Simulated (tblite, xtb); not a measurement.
bromotrifluoromethane (CBrF3), singlet, geometry from GFN2-xTB. Base run: GFN1-xTB in xtb 6.7.1.

Geometry (Å):
```xyz
5

F     -1.2552    -0.5902    -1.1073
C     -0.8179     0.0196    -0.0229
F     -1.3153    -0.5871     1.0370
F     -1.2407     1.2686    -0.0366
Br     1.1202    -0.0269     0.0314
```
All else is at xtb's defaults.
Base energy -21.42928 Eh.

Programs used: tblite, xtb; a row that names a program was run with it.

Each row names what was changed in the base input (with any setting that the change needs).

| change | ΔE vs base (mEh) | HOMO-LUMO gap (eV) | dipole (D) | G_solv (kcal/mol) | SCF cycles |
|---|---|---|---|---|---|
| base | 0.000 | 5.35 | 0.35 | - | 9 |
| program = tblite; method = gfn1; option = --spin-polarized | 0.010 | - | - | - | - |
| alpb = dmf | -3.170 | 5.33 | 0.44 | -2.01 | 9 |
| acc = 0.1 | 0.000 | 5.35 | 0.35 | - | 10 |
| gbsa = chcl3 | -3.499 | 5.33 | 0.47 | -2.25 | 9 |
| acc = 30 | 0.000 | 5.35 | 0.35 | - | 7 |
| etemp = 3000 | -0.002 | 5.35 | 0.35 | - | 9 |
| file = coord | 0.000 | 5.35 | 0.35 | - | 9 |
| alpb = thf | -1.903 | 5.33 | 0.44 | -1.22 | 9 |

ALPB and GBSA are two models with their own fitted parameters for each solvent, which aren't always the measured dielectric constant.
